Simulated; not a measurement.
Reaction (substitution at a C–O bond): `COCC=N` + `OB(O)O[SiH3]` → `COB(O)O[SiH3]` + `N=CCO`

Calculated with an electronic-structure code (gas phase, PBE0-D4/def2-TZVP geometries, no zero-point term in ΔE). CCSD(T)/CBS is the MP2 limit (def2-TZVPP, def2-QZVPP) plus CCSD(T) − MP2 in def2-TZVPP, frozen cores. Functionals use def2-TZVPP. B3LYP here is the variant with VWN-RPA as its local correlation; programs differ in this. One conformer a species, not always the lowest.

Problem. Is it downhill or uphill in electronic energy at CCSD(T)/CBS, and by how much? (Best estimate.)

Solution. The program gave: Uphill: ΔE = +0.07 eV.

Problem. What do these levels give: r2SCAN-D4, PBE0-D4, PBE, B3LYP, HF/def2-TZVPP, SCS-MP2/def2-TZVPP, CCSD/def2-TZVPP, CCSD(T)/def2-TZVPP, HF/def2-QZVPP, MP2/def2-QZVPP, HF/CBS(def2), CCSD/CBS(def2)? (An estimate is asked.)

Solution. The program gave: r2SCAN-D4 0.03, PBE0-D4 0.03, PBE 0.02, B3LYP 0.06, HF/def2-TZVPP 0.12, SCS-MP2/def2-TZVPP 0.11, CCSD/def2-TZVPP 0.10, CCSD(T)/def2-TZVPP 0.09, HF/def2-QZVPP 0.11, MP2/def2-QZVPP 0.08, HF/CBS(def2) 0.11, CCSD/CBS(def2) 0.08 eV.

Largest T1 diagnostic among the species: 0.012.

Wall-clock times of runs on species here: PBE0-D4/def2-TZVP vibrational analysis (2 runs), 1.7 to 1.9 min each. They ran on 2 to 4 threads of Arm Neoverse V1. Shared hosts; development build.
